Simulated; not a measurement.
Reactions of H4SSeSn (`[SH][SnH2][SeH]`).

Isolated molecules relaxed with PBE0-D4/def2-TZVP; ΔE leaves out vibrations. CCSD(T)/CBS adds triple-zeta CCSD(T) − MP2 to the extrapolated MP2 energy (def2 sets, frozen cores). This one scheme is used for every species. DFT in def2-TZVPP. def2 core potentials past Kr. For Ge, Se, Sn outer-core shells are correlated without core-valence functions, which leaves a few kJ/mol of doubt a bond. Scalar relativity is left out up to krypton. One conformer a species, not always the lowest.

```
                                                                        reaction  ωB97X-V (kJ/mol)  CCSD(T)/CBS(def2) (kJ/mol)
       `[SH][SnH2][SeH]` + `Cl[CH2][GeH3]` → `Cl[CH2][GeH2][SeH]` + `[SH][SnH3]`                20                          27
                               `[SH][SnH2][SeH]` + H₂O → `[OH][SnH2][SH]` + H₂Se                50                          61
                         `[SH][SnH2][SeH]` + `BC=C` → `C=CB[SeH]` + `[SH][SnH3]`               -10                          -6
`[SH][SnH2][SeH]` + `[CH3][AlH][CH]=N` → `[CH3][AlH][C](=N)[SeH]` + `[SH][SnH3]`                85                          89
                     `[SH][SnH2][SeH]` + `C=COC` → `CO/C=C\[SeH]` + `[SH][SnH3]`               127                         137
                         `[SH][SnH2][SeH]` + `C#CN` → `NC#C[SeH]` + `[SH][SnH3]`               111                         126
           `[SH][SnH2][SeH]` + `[SiH3]B1CN1` → `[SiH3]B1NC1[SeH]` + `[SH][SnH3]`               111                         118
        `[SH][SnH2][SeH]` + `C[SiH](F)[SeH]` → `[SeH][SnH2][SeH]` + `C[SiH](F)S`               -17                         -17
```

Largest T1 diagnostic: 0.014, for `[SiH3]B1CN1`.

Wall-clock times of runs on species here (3 to 11 atoms): PBE0-D4/def2-TZVPP single point (20 runs), 0.2 to 4.4 s each; wB97X-V/def2-TZVPP single point (20 runs), 0.5 to 10 s each; PBE0-D4/def2-TZVP relaxation (20 runs), 0.8 s to 1.7 min each; CCSD(T)/def2-TZVPP single point (20 runs), 0.3 s to 4.3 min each; PBE0-D4/def2-TZVP vibrational analysis (17 runs), 0.8 s to 2.4 min each. They ran on 2 to 4 threads of various AMD EPYC, Arm Neoverse and Intel Xeon processors (where recorded). Some hosts were shared, so the times are rough. The program was a development build.
